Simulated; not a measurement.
All-electron atom: Rn I in [Xe] 4f14 5d9.5 6s2 6p6 7s0.5 (fractional occupations, a model configuration).

Method: Dirac Kohn-Sham, XLYP, spin-unpolarised, spherical densities, point nucleus; open shells fill j = l - 1/2 first; computed with a radial shooting solver on a logarithmic mesh with Libxc functionals.

Energy parts (eV):
part                       energy
total                  -642811.40
kinetic                 763157.25
electron-nucleus      -1638696.30
Hartree                 244333.49
exchange-correlation    -11605.84

Orbitals (lengths in bohr, moments of r in powers of bohr; r(max) is where P^2 peaks; r(90%) holds 90 % of the orbital's charge):
| orbital | occ. | eigenvalue (eV) | <1/r> | r(90%) | r(max) |
|---|---|---|---|---|---|
| 1s1/2 | 2 | -98475.22 | 109.5 | 0.0277 | 0.009112 |
| 2s1/2 | 2 | -17918.31 | 27.30 | 0.0984 | 0.05362 |
| 2p1/2 | 2 | -17235.60 | 27.21 | 0.0857 | 0.03888 |
| 2p3/2 | 4 | -14482.90 | 21.08 | 0.0982 | 0.04707 |
| 3s1/2 | 2 | -4397.345 | 9.984 | 0.240 | 0.1510 |
| 3p1/2 | 2 | -4088.683 | 9.885 | 0.231 | 0.1403 |
| 3p3/2 | 4 | -3466.064 | 8.274 | 0.255 | 0.1568 |
| 3d3/2 | 4 | -2966.920 | 8.176 | 0.229 | 0.1212 |
| 3d5/2 | 6 | -2836.630 | 7.830 | 0.236 | 0.1257 |
| 4s1/2 | 2 | -1051.850 | 4.258 | 0.511 | 0.3378 |
| 4p1/2 | 2 | -916.0037 | 4.146 | 0.517 | 0.3347 |
| 4p3/2 | 4 | -759.4712 | 3.590 | 0.567 | 0.3674 |
| 4d3/2 | 4 | -540.2089 | 3.401 | 0.583 | 0.3569 |
| 4d5/2 | 6 | -511.0639 | 3.279 | 0.599 | 0.3666 |
| 4f5/2 | 6 | -224.8289 | 2.975 | 0.635 | 0.3185 |
| 4f7/2 | 8 | -217.7843 | 2.929 | 0.643 | 0.3229 |
| 5s1/2 | 2 | -205.7413 | 1.826 | 1.09 | 0.7201 |
| 5p1/2 | 2 | -156.4758 | 1.709 | 1.16 | 0.7483 |
| 5p3/2 | 4 | -123.5435 | 1.506 | 1.28 | 0.8218 |
| 5d3/2 | 4 | -52.9181 | 1.257 | 1.55 | 0.9180 |
| 5d5/2 | 5.5 | -48.4202 | 1.212 | 1.60 | 0.9446 |
| 6s1/2 | 2 | -24.5079 | 0.7147 | 2.64 | 1.630 |
| 6p1/2 | 2 | -12.6424 | 0.6001 | 3.19 | 1.846 |
| 6p3/2 | 4 | -8.7053 | 0.5138 | 3.71 | 2.089 |
| 7s1/2 | 0.5 | -1.5870 | 0.2053 | 9.24 | 4.938 |
| 7p1/2 | 0 | -0.4718 | 0.1309 | 14.5 | 7.536 |

The highest occupied level is 7s1/2 at -1.587 eV. Summed over all electrons, <r^2> = 93.31 bohr^2, which gives a Langevin (diamagnetic) susceptibility term of -73.9 x 10^-6 cm^3/mol. The density falls to 0.001 e/bohr^3 at r = 4.69 bohr.

The run behind this took 0.31 s (wall time) on one thread (processor not recorded).
